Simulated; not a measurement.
Reactions of `C[O][Al]([NH2])[O]C`.

Computed with an electronic-structure code on PBE0-D4/def2-TZVP structures; ΔE is electronic, products minus reactants. CBS: MP2 limit from def2 TZ/QZ plus the TZ coupled-cluster correction, frozen cores. This one scheme is used for every species, atoms too. No spin–orbit coupling; open shells (•) take unrestricted orbitals. Spin–orbit coupling would lower the free atoms: a little for Al, C, O. One conformer a species, not always the lowest.

(1) Order these by ΔE at CCSD(T)/CBS, lowest first. (An estimate is asked.)
A. `C[O][Al]([NH2])[O]C` + H₂ → `C[O][AlH][NH2]` + CH₃OH
B. `C[O][Al]([NH2])[O]C` → `C[O][AlH][NH2]` + `C=O`
C. `C[O][Al]([NH2])[O]C` + H₂ → `C[O][AlH][O]C` + NH₃
D. `C[O][Al]([NH2])[O]C` + NH₃ → `C[O][Al]([NH2])[NH2]` + CH₃OH
E. `C[O][Al]([NH2])[O]C` → Al• + 2 C• + 8 H• + N• + 2 O•
F. `C[O][Al]([NH2])[O]C` + SiH₄ → `C[O][Al]([NH2])[SiH3]` + CH₃OH
G. `C[O][Al]([NH2])[O]C` + CH₃OH → `C[O][Al]([O]C)[O]C` + NH₃
H. `C[O][Al]([NH2])[O]C` + H–F → `C[O][Al]([F])[O]C` + NH₃

Largest T1 diagnostic: 0.018, for Al•.

Results:

(1) H (-21.9 kcal/mol), G (-11.1 kcal/mol), D (+10.8 kcal/mol), C (+15.2 kcal/mol), A (+25.5 kcal/mol), F (+28.1 kcal/mol), B (+55.4 kcal/mol), E (+1283.7 kcal/mol).

Wall-clock times of runs on species here: PBE0-D4/def2-TZVP vibrational analysis (11 runs), 0.15 s to 5.1 min each. They ran on 2 to 4 threads of various AMD EPYC and Arm Neoverse processors (where recorded), plus one NVIDIA H100 GPU for one of the runs. Some shared hosts and GPUs; development build.
